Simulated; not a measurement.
Neutral darmstadtium, 110 electrons, occupied as [Rn] 5f13 6d9 7s1 7p1 (a chosen configuration; the ground configuration is not known). All-electron calculation, Dirac Kohn-Sham, PBE, spin-unpolarised, spherical densities, finite nucleus; open shells fill j = l - 1/2 first; Fermi nuclear charge, rms radius 6.05 fm (estimated from 0.836 A^(1/3) + 0.57 fm). Program: a radial shooting solver on a logarithmic mesh with Libxc functionals.

Normalised radial functions P(r) = r R(r) (large component), r in bohr:

```
   r/bohr * 6d5/2 (the largest magnitude, 0.817, reaches the edge; | marks zero)
0.0008972                             *
 0.001061                             *
 0.001256                             *
 0.001485                             *
 0.001743                             *
 0.002062                             *
 0.002439                             *
 0.002885                             *
 0.003413                             *
 0.004037                             *
 0.004776                             *
 0.005649                             *
 0.006683                             *
 0.007905                             *
 0.009352                             *
  0.01106                             *
  0.01309                             *
  0.01548                             |*
  0.01831                             |*
  0.02166                             |*
  0.02542                             | *
  0.03007                             |  *
  0.03557                             |   *
  0.04208                             |    *
  0.04978                             |     *
  0.05888                             |     *
  0.06965                             |      *
   0.0824                             |     *
  0.09747                             |   *
   0.1153                             | *
   0.1364                           * |
   0.1613                       *     |
   0.1909                     *       |
   0.2258                    *        |
   0.2671                       *     |
   0.3159                             *
   0.3708                             |     *
   0.4386                             |           *
   0.5188                             |            *
   0.6137                             |         *
    0.726                             | *
   0.8588                     *       |
    1.016           *                 |
    1.202     *                       |
    1.422  *                          |
    1.682   *                         |
    1.989      *                      |
    2.353          *                  |
    2.784               *             |
    3.293                   *         |
    3.895                       *     |
    4.608                         *   |
    5.407                           * |
    6.397                            *|
    7.567                             *
    8.951                             *
    10.59                             *
    12.53                             *
    14.82                             *
    17.53                             *
```

6d5/2: eigenvalue -7.541 eV, 3 radial nodes at r = 0.124, 0.316, 0.748 bohr, <r> = 1.89 bohr, 90 % of the charge inside 2.90 bohr.

Cost: the run behind this took 0.25 s of wall time on one thread (processor not recorded).
